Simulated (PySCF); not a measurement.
Values are calculated unless marked as measured or tabulated.
**SiGeH3NOF3**

The system: SiGeH3NOF3, a small molecule (built as: Ge site whose three back bonds go to H, NH2, OSiF3); neutral, doublet. The structure, one conformer, was relaxed in the gas phase by PBE0-D3(BJ)/def2-SVP. No frequency run checks that it is a minimum.

SMILES: [NH2][GeH][O][Si](F)(F)F

Coordinates in Å:
```
Ge1    -1.284   -0.912   -0.594
N2     -1.696    0.669    0.237
O3      0.496   -1.066   -0.280
Si4     1.712   -0.056   -0.016
F5      2.361   -0.239    1.430
F6      2.881   -0.240   -1.087
F7      1.223    1.474   -0.120
H8     -1.925   -2.082    0.218
H9     -1.066    1.444    0.031
H10    -2.662    0.982    0.183
```

EPR values by unrestricted B3LYP, IGLO-III on F N O Si, def2-TZVP-core on Ge, pcH-1 on H (-core: s and p functions uncontracted, three tight s functions added).

**Question.** Predict g and the largest hyperfine couplings. Where does the spin sit?

**Answer.** g = 1.9908, 2.0025, 2.0058. The spin sits on Ge1 (61 %, bonded to 1 N + 1 O + 1 H) by Mulliken populations.
```json
{"atom": "Ge1", "isotope": "73Ge", "isotropic (MHz)": "-299.6", "dipolar, principal values (MHz)": "-47.9, 22.6, 25.3"}
{"atom": "H8", "isotope": "1H", "isotropic (MHz)": "298.1", "dipolar, principal values (MHz)": "-3.6, -0.3, 3.9"}
{"atom": "O3", "isotope": "17O", "isotropic (MHz)": "-40.7", "dipolar, principal values (MHz)": "-19.4, 9.7, 9.7"}
{"atom": "H9", "isotope": "1H", "isotropic (MHz)": "-16.3", "dipolar, principal values (MHz)": "-14.2, -3.5, 17.7"}
{"atom": "H10", "isotope": "1H", "isotropic (MHz)": "-15.3", "dipolar, principal values (MHz)": "-14.1, -3.2, 17.3"}
{"atom": "F5", "isotope": "19F", "isotropic (MHz)": "16.0", "dipolar, principal values (MHz)": "-6.2, -6.0, 12.2"}
```

**Question.** How do the isotropic couplings move with BHandHLYP?

**Answer.** Ge1 -299.6 to -316.5 MHz, H8 298.1 to 296.3 MHz, O3 -40.7 to -42.6 MHz, H9 -16.3 to -19.1 MHz.

Hyperfine couplings lack scalar relativity, which matters from Cu on.

The 2 runs behind this took 8.1 min in all, one thread each of Arm Neoverse V2 on a shared host, launched as `OMP_NUM_THREADS=1 python cluster_run.py task.json out`.
